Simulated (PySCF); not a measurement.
Computed properties of Al(H)2(NEtMe) (C3H10AlN), SMILES CC[N]([AlH2])C

Al(H)2(NEtMe) (C₃H₁₀AlN), SMILES CC[N](C)[AlH2]. Geometry optimised at B3LYP-D3(BJ)/def2-SVP. One conformer was computed; it need not be the lowest. All values are computed for the isolated molecule unless a solvent is named; none is compared with measurement here.

**Structure.** All 39 harmonic modes at B3LYP-D3(BJ)/def2-SVP (PySCF) are real, so it is a minimum. With heavy atoms numbered as in [AlH2:1][N:4]([CH3:5])[CH2:6][CH3:7], the shortest bond between them is N4–C5 at 1.453 Å and the longest Al1–N4 at 1.789 Å.

**Vibrations.** The strongest infrared lines (harmonic, unscaled, degenerate partners summed) lie at 779 cm⁻¹ (253 km/mol, H 90 %, Al 9 %), 1945 cm⁻¹ (236 km/mol, H 95 %), 585 cm⁻¹ (183 km/mol, H 85 %, Al 12 %). The softest mode is at 77 cm⁻¹ and the zero-point energy is 77.7 kcal/mol.

**Electronic structure.** ωB97X/def2-TZVP (PySCF) places the frontier levels at -8.77 and 1.07 eV, a gap of 9.84 eV, and gives a dipole moment of 0.96 D and a mean polarisability of 73.6 bohr³. PBE/def2-TZVP (PySCF) at the same geometry gives -5.26 and -1.51 eV, so its gap is 6.09 eV narrower. An orbital gap is neither the optical nor the fundamental gap.

**Excitations.** TDDFT-CAM-B3LYP/def2-SVPD (PySCF) has S1 at 5.18 eV (240 nm, f = 0.140, bright); the most intense of the 10 singlets computed lies at 5.18 eV (f = 0.14). T1 (TDA) is at 4.17 eV. TDDFT-PBE/def2-SVPD (PySCF) puts S1 at 4.36 eV. No vertical singlet excitation falls in the visible range (under 3.1 eV).

**NMR.** GIAO shifts at HF/pcSseg-1 (PySCF) (non-relativistic, atoms alike by connectivity averaged): ¹³C from 20.2 to 45.8 ppm against TMS; ¹H from 1.4 to 4.4 ppm against TMS.
